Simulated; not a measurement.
`CC(=O)O[SiH2]F` + H–F → `F[SiH2]F` + acetic acid  (ligand exchange at the Si–O bond)

Program: an electronic-structure code. Geometries: PBE0-D4/def2-TZVP. ΔE: electronic, gas phase. CCSD(T)/CBS is the MP2 limit (def2-TZVPP, def2-QZVPP) plus CCSD(T) − MP2 in def2-TZVPP, frozen cores. This one scheme is used for every species. Functionals use def2-TZVPP. One conformer a species, not always the lowest.

```csv
species,LC-ωPBE energy (Eh)
`CC(=O)O[SiH2]F`,-618.99750
H–F,-100.44042
`F[SiH2]F`,-490.41112
`CC(=O)O`,-229.04925
```

(1) Work out ΔE.

Largest T1 diagnostic among the species: 0.015.

Answers

(1) ΔE = (-490.41112) + (-229.04925) − (-618.99750) − (-100.44042) = -0.02245 Eh = -0.61 eV. CCSD(T)/CBS gives -0.53 eV.

In def2-TZVPP, CCSD(T) changes the Hartree–Fock value by +0.16 eV (the triples alone add +0.03 eV) and MP2 changes it by +0.17 eV. Leaving LDA and LC-ωPBE aside and taking each functional with its dispersion term where it has one, the values, not all of them listed here, spread over 0.10 eV, from B97M-V to revPBE-D4. LDA lies +0.09 eV from PBE without D4. At CCSD(T), def2-SVP lies −0.06 eV from the extrapolated value and def2-TZVPP −0.01 eV.

Wall times of runs on species here (2 to 11 atoms): revPBE-D4/def2-TZVPP single point (4 runs), 0.15 to 3.6 s each; MP2/def2-QZVPP single point (2 runs), 8.5 to 43 s each. They ran on 2 to 4 threads of Arm Neoverse N1 or Arm Neoverse V2 (where recorded). Some hosts were shared with other jobs. The program was a development build.
